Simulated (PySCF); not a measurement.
These 7 structures share the formula C5H10GeSi. Computed with PySCF, PBE0-D3(BJ)/def2-SVP geometry optimisation, gas phase. One conformer each; no zero-point energy, no entropy. No frequencies were run at this level. Point groups hold within 0.08 Å.

Question: Rank from lowest to highest electronic energy at this level (kcal/mol).
A. `[CH:1]#[C:2]/[CH:3]=[CH:4]/[GeH2:5][CH2:6][SiH3:7]` with C3–C4–Ge5–C6 116°, C4–Ge5–C6–Si7 57°
B. `[CH2:1]=[C:2]([CH3:3])[SiH2:4][C:5]#[C:6][GeH3:7]` with C1–C2–Si4–C5 1°
C. `[CH:1]#[C:2]/[CH:3]=[CH:4]\[GeH2:5][CH2:6][SiH3:7]` with C3–C4–Ge5–C6 63°, C4–Ge5–C6–Si7 55°
D. `[CH:1]#[C:2][C@H:3]([GeH3:4])[SiH2:5][CH:6]=[CH2:7]` with C2–C3–Si5–C6 -179°, C3–Si5–C6–C7 113°
E. `[CH:1]#[C:2][Si@@H:3]([CH:4]=[CH2:5])[CH2:6][GeH3:7]` with C2–Si3–C4–C5 126°, C2–Si3–C6–Ge7 56°
F. `[SiH3:1][CH2:2][C:3]1=[CH:4][GeH2:5][CH:6]=[CH:7]1` with Si1–C2–C3–C4 98°
G. `[CH2:1]=[CH:2][SiH2:3][C:4]#[C:5][GeH2:6][CH3:7]` with C1–C2–Si3–C4 -1°

Answer: F (0.0), G (22.4), E (25.9), B (25.9), C (35.0), A (35.6), D (36.6).

As drawn, the highest has a C≡C bond, which the lowest lacks. Neighbours under 2.5 kcal/mol apart (C#C[Si@@H](C=C)[CH2][GeH3] and C=C(C)[SiH2]C#[C][GeH3]; C#C/C=[CH]\[GeH2][CH2][SiH3] and C#C/C=[CH]/[GeH2][CH2][SiH3]; C#C/C=[CH]/[GeH2][CH2][SiH3] and C#C[C@H]([GeH3])[SiH2]C=C) can change places with a better method, another conformer or zero-point energy. C#C/C=[CH]\[GeH2][CH2][SiH3] and C#C/C=[CH]/[GeH2][CH2][SiH3] are stereoisomers, 0.6 kcal/mol apart in the conformers taken.

```tsv
SMILES	E (Eh)	E rel (kcal/mol)	dipole (D)	point group	A, B, C (MHz)
[SiH3]CC1=[CH][GeH2][CH]=C1	-2561.89488	0.0	0.70	C1	3887, 676.6, 635.7
C=C[SiH2]C#[C][GeH2][CH3]	-2561.85911	22.4	1.40	C1	3244, 478.2, 450.2
C#C[Si@@H](C=C)[CH2][GeH3]	-2561.85367	25.9	1.07	C1	1945, 771.6, 587.0
C=C(C)[SiH2]C#[C][GeH3]	-2561.85359	25.9	0.67	–	4635, 398.1, 370.7
C#C/C=[CH]\[GeH2][CH2][SiH3]	-2561.83912	35.0	0.67	C1	1676, 1021, 821.1
C#C/C=[CH]/[GeH2][CH2][SiH3]	-2561.83817	35.6	0.69	C1	2289, 657.2, 534.3
C#C[C@H]([GeH3])[SiH2]C=C	-2561.83650	36.6	1.24	C1	1729, 939.6, 646.2
```

Run times: 7 timed runs behind this (PBE0-D3(BJ)/def2-SVP geometry optimisation; inputs of 17 atoms) took 77 s to 4.5 min of wall time each (median 2.1 min), on one thread of Arm Neoverse N1 or Arm Neoverse V1 (where recorded). Some hosts were shared, so the times are rough.
